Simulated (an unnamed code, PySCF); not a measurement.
System: C4H6B, charge 0, multiplicity 2. SMILES: [C]#CB(C)C
Geometry from a B3LYP-D3(BJ)/def2-TZVP (unnamed code) optimisation:
```
B
C 1 1.4961
C 2 1.2719 1 165.31
C 1 1.5711 2 120.69 3 3.06
H 4 1.0890 1 114.50 2 -24.01
H 4 1.0921 5 109.79 1 126.69
H 4 1.0980 5 107.04 6 115.21
C 1 1.5772 2 118.43 3 -177.23
H 8 1.0888 1 115.29 2 -18.64
H 8 1.0927 9 109.62 1 125.87
H 8 1.0976 9 107.49 10 115.33
```
Charge 0, spin multiplicity 2.

Wanted: size of the dipole moment, in D. Terms: dispersion terms only where a functional's name holds one; 6-31G* and kin with 6d, 5d where marked; spin-orbit terms left out; open shells spin-unrestricted; non-relativistic; LANL2DZ all-electron up to Ne. Ab initio and DFT rows: single points at B3LYP-D3(BJ) geometries (unnamed code).

```json
[
 {"level": "PBE/STO-3G", "program": "unnamed code", "size of the dipole moment (D)": "1.01"},
 {"level": "PBE/6-31G*", "program": "unnamed code", "size of the dipole moment (D)": "2.60"},
 {"level": "BP86/def2-SVP", "program": "PySCF", "size of the dipole moment (D)": "2.78"},
 {"level": "B3LYP/LANL2DZ", "program": "unnamed code", "size of the dipole moment (D)": "2.83"},
 {"level": "B3LYP/6-31G", "program": "unnamed code", "size of the dipole moment (D)": "2.44"},
 {"level": "B3LYP/6-31G*", "program": "unnamed code", "size of the dipole moment (D)": "2.73"},
 {"level": "B3PW91/6-31G* (5d)", "program": "PySCF", "size of the dipole moment (D)": "2.64"}
]
```

No value to compare with is used here. The 7 habitual levels span 1.01 (PBE/STO-3G) to 2.83 D (B3LYP/LANL2DZ).

The levels are drawn from those run, B3LYP/6-31G* more often than the rest, none by its result; left out are runs that failed, that the program found above a lower state of the same kind, or whose <S^2> lies over 0.5 above the pure value.
